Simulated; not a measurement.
The numbers below are computed, except where a source is named.
Pb2+, 80 electrons, occupied as [Hg].

Level of theory: scalar-relativistic Kohn-Sham, PBE, spin-polarised, spherical densities, finite nucleus; Fermi nuclear charge, rms radius 5.5012 fm (a radial shooting solver on a logarithmic mesh with Libxc functionals).

Energy parts (eV):
total: -568046.50
kinetic: 641575.40
electron-nucleus: -1416527.65
Hartree: 217406.22
exchange-correlation: -10500.46

Orbitals (lengths in bohr, moments of r in powers of bohr):
\begin{tabular}{lrrr}
orbital & occ. & eigenvalue (eV) & <1/r> \\ \hline
1s & 2 & -88090.97 & 101.3 \\
2s & 2 & -15771.32 & 23.79 \\
2p & 6 & -13536.43 & 20.91 \\
3s & 2 & -3798.829 & 8.818 \\
3p & 6 & -3157.602 & 7.979 \\
3d & 10 & -2501.974 & 7.488 \\
4s & 2 & -873.0247 & 3.797 \\
4p & 6 & -662.7718 & 3.414 \\
4d & 10 & -418.9222 & 3.069 \\
4f & 14 & -149.7110 & 2.675 \\
5s & 2 & -160.8165 & 1.597 \\
5p & 6 & -102.6238 & 1.365 \\
5d & 10 & -37.8542 & 1.014 \\
6s & 2 & -27.4295 & 0.5864 \\
\end{tabular}

The highest occupied level is 6s at -27.429 eV. The electron density at the nucleus is 2.956e+06 e/bohr^3 (large components only). Summed over all electrons, <r^2> = 45.78 bohr^2, which gives a Langevin (diamagnetic) susceptibility term of -36.3 x 10^-6 cm^3/mol. The density falls to 0.001 e/bohr^3 at r = 3.68 bohr. For comparison, the ionisation energy in NIST's Atomic Spectra Database is 31.937 eV (measured). In exact Kohn-Sham theory the highest level is minus the ionisation energy, but local and semilocal functionals leave it too shallow, through self-interaction and a potential that decays too fast; potentials with the right tail come closer.

Beside tabulated values, note that scalar-relativistic runs lack spin-orbit coupling.

The run behind this took 0.28 s of wall time on one thread (processor not recorded).
